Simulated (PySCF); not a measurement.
# Spinor energies of Rf⁵⁹⁺ (rutherfordium, charge +59)

Start: [Kr] 4d9; 4d3/2 filled at m_j = -1/2, +1/2, +3/2; 4d5/2 filled at m_j = -5/2, -3/2, -1/2, +1/2, +3/2, +5/2. Calculated with PySCF 2.14 in an uncontracted even-tempered set (16 s from 10 bohr⁻², ratio 2.8; 14 p from 13 bohr⁻², ratio 2.8; 9 d from 13 bohr⁻², ratio 2.8; 3 f from 56 bohr⁻², ratio 3): generalised Hartree-Fock with the X2C-1e Hamiltonian and a Gaussian nucleus; one run each with spin-orbit coupling (SO) screened by Boettger's factors, then bare. This is a chosen level, not necessarily the ground level.

| spinor shell | electrons | ε, screened SO (eV) | ε, bare SO (eV) | weight of nominal j (bare SO) | rms radius, bare SO (bohr) |
| --- | --- | --- | --- | --- | --- |
| 1s1/2 | 2 | -161012.9 | -161003.9 | 1.000 | 0.0125 |
| 2s1/2 | 2 | -34413.3 | -34410.4 | 1.000 | 0.0508 |
| 2p1/2 | 2 | -33417.7 | -33576.5 | 1.000 | 0.0418 |
| 2p3/2 | 4 | -26244.7 | -26213.3 | 1.000 | 0.0533 |
| 3s1/2 | 2 | -11443.9 | -11443.1 | 1.000 | 0.130 |
| 3p1/2 | 2 | -10992.6 | -11030.0 | 1.000 | 0.122 |
| 3p3/2 | 4 | -9234.4 | -9226.4 | 1.000 | 0.144 |
| 3d3/2 | 4 | -8568.4 | -8590.9 | 1.000 | 0.123 |
| 3d5/2 | 6 | -8241.5 | -8228.2 | 1.000 | 0.129 |
| 4s1/2 | 2 | -5135.7 | -5135.4 | 1.000 | 0.268 |
| 4p1/2 | 2 | -4925.4 | -4937.6 | 1.000 | 0.263 |
| 4p3/2 | 4 | -4347.7 | -4345.0 | 1.000 | 0.303 |
| 4d3/2 | 3 | -4052.0 | -4059.5 | 1.000 | 0.284 |
| 4d5/2 | 6 | -3943.4 | -3939.0 | 1.000 | 0.294 |

```json
{"quantity": "E (hartree)", "screened SO": "-35980.30600", "bare SO": "-35990.55257"}
{"quantity": "M_J", "screened SO": "3/2", "bare SO": "3/2"}
{"quantity": "⟨J²⟩", "screened SO": "3.750", "bare SO": "3.750"}
{"quantity": "⟨L²⟩", "screened SO": "6.429", "bare SO": "6.453"}
{"quantity": "⟨S²⟩", "screened SO": "1.179", "bare SO": "1.202"}
```

Each row is a mean over spinors that exchange with the open shell spreads, by up to 20.249 eV (4p1/2).

Breit and QED terms are absent; they matter most for the inner s and p1/2 levels.

Densities and radii are taken from the X2C orbitals without a picture-change correction, which distorts them close to the nucleus.
